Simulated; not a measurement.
Input (wB97X/def2-TZVPD):

Input:
```yaml
crystal:
  periodic: [false, false, false]
  atoms:
    - {symbol: Rb, position_ang: [-0.00000000, -0.00000000, -2.05688587]}
    - {symbol: I, position_ang: [0.00000000, 0.00000000, 1.43593919]}
basis:
  gaussian:
    orbitals: def2-TZVPD
hamiltonian:
  xc: {name: wB97X}
total_charge: -1
magnetization: {spin_polarized: true, initial_magnetization: 1}
```

End of the output:

```
WARN dft: RAYON_NUM_THREADS=1 ignored (pool sized by the plan → 1); use --threads N
Functional definition: wB97X
integrals: 0.06 GiB planned
767 factors; their error is unknown
integrals: 0.09 GiB planned
284 factors; integrals over basis functions are off by at most 3.3e-5 eV
mean field: 0.62 GiB planned
mean field evaluation 1: about -8760.3750 eV, gradient 9.9e0 eV
mean field evaluation 2: about -8760.7415 eV, gradient 7.4e0 eV
mean field evaluation 4: about -8760.9711 eV, gradient 5.1e-1 eV
mean field evaluation 8: about -8760.9981 eV, gradient 5.6e-2 eV
mean field evaluation 16: about -8761.1500 eV, gradient 1.2e-3 eV
mean field -8761.14999596 eV, -321.9663238309 hartree, gradient 3.0e-5 eV, S^2 0.750394; 3 other end points of the search recorded, 0 dependent functions left out
reference -8761.14998753 eV, -321.9663235210 hartree; 18, 17 occupied and 74, 75 virtual orbitals, 767 factors
Total energy: -8761.14998753 eV, -321.9663235210 hartree
```
